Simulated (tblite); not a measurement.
Compound: C4H10OSi2.
SMILES with atom numbers: `[CH2:1]1[CH2:2][C:3]12[CH2:4][SiH2:5][O:6][SiH2:7]2` (hydrogens: H8, H9 on C1; H10, H11 on C2; H12, H13 on C4; H14, H15 on Si5; H16, H17 on Si7)

Structure optimised with GFN2-xTB, isolated species.

**Question.** What internal coordinates does the optimisation give?

**Answer.** 
```tsv
bond	length (Å)	order
C1–C2	1.492	single
C3–C4	1.527	single
C4–Si5	1.909	single
Si5–O6	1.639	single
O6–Si7	1.637	single
C1–C3, C2–C3	1.506	single
C3–Si7	1.892	single
C1–H8, C2–H11	1.081	single
C1–H9, C2–H10	1.080	single
C4–H12, C4–H13	1.092	single
Si5–H14, Si5–H15	1.459	single
Si7–H16, Si7–H17	1.459	single
```

Bonds in one row agree within 0.01 Å and their mean is given. Orders are formal, as drawn. A selection of angles:
```tsv
angle	degrees
C2–C1–C3	60.4
C2–C1–H8	118.0
C2–C1–H9	118.5
C3–C1–H8	118.0
C3–C1–H9	118.6
H8–C1–H9	113.5
C1–C2–H10	118.5
C2–C3–C4	118.2
C2–C3–Si7	119.8
C4–C3–Si7	110.6
C1–C3–C2	59.4
C1–C3–Si7	122.3
C3–C4–Si5	107.6
C3–C4–H12	109.1
C3–C4–H13	110.8
Si5–C4–H12	109.5
Si5–C4–H13	113.5
H12–C4–H13	106.2
C4–Si5–O6	99.4
C4–Si5–H14	114.1
O6–Si5–H14	106.2
O6–Si5–H15	107.0
H14–Si5–H15	114.3
Si5–O6–Si7	120.2
O6–Si7–H16	107.1
C3–Si7–O6	98.5
C3–Si7–H16	114.1
H16–Si7–H17	114.3
```

Dihedral angles: C1–C2–C3–C4 -108° (anticlinal); C2–C3–C4–Si5 -123° (anticlinal); C3–C4–Si5–O6 -16° (synperiplanar); C4–Si5–O6–Si7 6° (synperiplanar); Si5–O6–Si7–C3 4° (synperiplanar); C2–C3–Si7–O6 127° (anticlinal). The mirror-image conformer, all signs reversed, is as good.

The C–C distances run from 1.492 Å (C1–C2, drawn single) to 1.527 Å (C3–C4, drawn single), a spread of 0.035 Å. Of the pairs four or more bonds apart, H11···H13 is among the closest relative to their van der Waals radii: 2.36 Å, 98 % of the sum of Bondi's values. The 3-membered ring C1–C2–C3 has internal angles of 59.4° to 60.4°. Si5 (oxygen-bound silicon) is distorted tetrahedral (angles from 99.4° to 114.3°). Si7 (oxygen-bound silicon) is distorted tetrahedral (angles from 98.5° to 114.3°). O6 (siloxane oxygen) is bent (angle 120.2°). The 5-membered ring C3–C4–Si5–O6–Si7 has internal angles of 98.5° to 120.2°; it is puckered, 0.09 Å rms from its mean plane, widest ring torsion 20°.

Point group: C1 (no symmetry element, even within 0.4 Å). Its GFN2-xTB frequencies are all real (lowest 49 cm⁻¹). The numbers are those of one conformer. 3 starts were optimised and ended at 0.00, 0.00 and 0.14 kcal/mol (GFN2-xTB); the lowest of these is shown.

On Intel Xeon at 2.50 GHz, one thread, on a shared host, this took 2.1 s wall. These figures are those of the optimisation.

All values are computed, not measured.
